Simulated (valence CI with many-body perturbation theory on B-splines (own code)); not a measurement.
## Lr LXXXII: input, log and results

Level of theory: configuration interaction combined with many-body perturbation theory (CI+MBPT): four valence electrons over a frozen Dirac-Fock core [Ar], a basis of 7 s, 7 p, 8 d, 6 f, 4 g, 1 h functions for each j, with the one-electron correlation potential Σ1 (screened to all orders), the two-electron term Σ2, the three-electron term Σ3, Breit, model QED; selected single and double excitations, second order for the rest, scaled by the run's own slope (own B-spline code, finite nucleus).

Command, and the settings that its task file holds:

```sh
python run_cv.py task.json out
```

```
atom Lr  Z=103  mass_number=266  rms_radius_fm=5.9465
core [Ar]
valence 3d4
avg = 1
basis = M
beyond = 1
breit = 1
cap = 32000
capref = 2200
cscale = 1
de = 0.0
dress = 0
eps = 2e-08
extrap = 1
h = 0.27
hh = 1
l2 = 3
lcore = 6
maxit = 60
n2 = 5
natural = 1
nlev = 190
nno = [4, 4, 5, 4, 3, 1]
nroot = 40
nsp = [3, 3, 3, 2, 1, 0]
pt2 = 1
qed = 1
rpa = 1
s1 = 1
s2 = 1
s3 = 1
screen = 1
tol = 2e-05
whole = 1
```

Roughly how long does this run take on one core of Intel(R) Xeon(R) Processor @ 2.30GHz, and how much memory?

20 s on 1 thread of Intel(R) Xeon(R) Processor @ 2.30GHz (shared host), peak memory 0.63 GiB.

Log. The first blocks belong to the next ion, which gives the ionisation energy. Fields: 2J, parity (1 odd), roots, reference size, generating configurations, candidates as configurations/state functions, variational space P, stored matrix elements, Davidson steps; e2 is the range of second-order energies in hartree. The first line gives the box (bohr), its intervals, the orbitals and the steps of their self-consistent field. Window is the range of levels sought, series limit the energy at which the first omitted orbital would enter, core excitation an estimate of the first excitation out of the core, left out the lowest levels not solved, and shifts from estimates the range by which levels moved from their first estimate, all in cm⁻¹.

```
rmax 1.4 intervals 54 orbitals 59 references ['3d4', '3d3 4s', '3d3 4p'] scf 2 t 0.6
2J=3 par=0 roots 2 ref 41 generators 2 cand 1677/4149 P 1050/2646 nnz 2e+06 it 4
2J=3 par=0 roots 2 ref 41 generators 3 cand 649/1544 P 1268/3257 nnz 2.9e+06 it 3
   second order: generators 4 cand 431/933 e2 -0.00001 -0.00000
reference levels 1463, estimated 31, window 6118419 1/cm; series limit 70352655, core excitation 3824012
2J=0 par=0 roots 4 ref 39 generators 4 cand 1115/1942 P 2065/3857 nnz 3e+06 it 4
2J=0 par=0 roots 4 ref 39 generators 4 cand 357/623 P 2286/4276 nnz 3.7e+06 it 4
   second order: generators 6 cand 2556/6725 e2 -0.00001 -0.00000
2J=2 par=0 roots 3 ref 94 generators 3 cand 2101/9447 P 1226/6398 nnz 9.9e+06 it 4
2J=2 par=0 roots 3 ref 94 generators 3 cand 1331/5638 P 2118/10485 nnz 2.4e+07 it 4
   second order: generators 3 cand 439/1551 e2 -0.00001 -0.00000
2J=8 par=0 roots 5 ref 123 generators 4 cand 2257/16387 P 792/6397 nnz 1e+07 it 4
2J=8 par=0 roots 5 ref 123 generators 4 cand 1781/12599 P 2258/16789 nnz 6.2e+07 it 5
   second order: generators 4 cand 315/2207 e2 -0.00002 -0.00000
2J=4 par=0 roots 6 ref 136 generators 4 cand 2299/15012 P 864/6398 nnz 9.9e+06 it 4
2J=4 par=0 roots 6 ref 136 generators 4 cand 1768/11242 P 2362/16013 nnz 5.4e+07 it 5
   second order: generators 4 cand 270/1627 e2 -0.00001 -0.00000
2J=6 par=0 roots 4 ref 137 generators 3 cand 2306/17009 P 746/6399 nnz 1.1e+07 it 4
2J=6 par=0 roots 4 ref 137 generators 3 cand 1861/13236 P 2126/16636 nnz 6.2e+07 it 5
   second order: generators 3 cand 481/2999 e2 -0.00002 -0.00001
2J=10 par=0 roots 2 ref 88 generators 2 cand 2098/13251 P 806/6395 nnz 1.1e+07 it 4
2J=10 par=0 roots 2 ref 88 generators 2 cand 1618/9444 P 1836/13227 nnz 4.2e+07 it 4
   second order: generators 2 cand 588/2612 e2 -0.00001 -0.00001
2J=12 par=0 roots 2 ref 56 generators 2 cand 1769/9419 P 1106/6400 nnz 1.1e+07 it 4
2J=12 par=0 roots 2 ref 56 generators 2 cand 1083/5556 P 1888/10503 nnz 2.6e+07 it 4
   second order: generators 2 cand 301/1453 e2 -0.00001 -0.00001
left out: unestimated 11077973, estimated 8419363, shifts from estimates -345 to 0
operators 1.0
```

The Davidson iterations converged.

No measured spectrum was set against this ion. As an estimate, large intervals hold to a few tenths of a per cent, small ones and those within an open d or f shell to about a per cent. Excitations out of the core, of the other parity, are not computed and may begin above about 379 eV (a cautious bound); beyond it only levels of the ground parity were kept, without lifetimes. Only levels of the ground parity were solved; by the run's estimate the other parity begins above the list, which can be wrong where configurations are misplaced.

* Valence energy: -1734.507 hartree
* Ionisation energy: 11477 eV (NIST: 11470 ± 160 eV (theoretical))
* Reference configurations for the orbitals: 3d4, 3d3 4s, 3d3 4p
* Radial orbitals: 59
* Box radius: 1.398 bohr
* Largest variational space: 16789
* Lowest levels: (3d3/2^4) J=0 0.00, (3d3/2^3 3d5/2) J=1 329.51, (3d3/2^3 3d5/2) J=4 344.48, (3d3/2^3 3d5/2) J=2 353.68, (3d3/2^3 3d5/2) J=3 357.87, (3d3/2^2 3d5/2^2) J=2 [a] 670.39, (3d3/2^2 3d5/2^2) J=0 672.45, (3d3/2^2 3d5/2^2) J=4 [a] 674.26, (3d3/2^2 3d5/2^2) J=3 [a] 678.84, (3d3/2^2 3d5/2^2) J=5 680.46, (3d3/2^2 3d5/2^2) J=6 682.89, (3d3/2^2 3d5/2^2) J=1 693.84, (3d3/2^2 3d5/2^2) J=3 [b] 694.38, (3d3/2^2 3d5/2^2) J=4 [b] 695.23 eV

Levels are named by their leading jj configuration (3d3/2^4 stands for four electrons in 3d with j = 3/2), which in mixed levels can hold well under half, so a name can repeat and another be missing. Letters in brackets count levels of one name in rising energy.
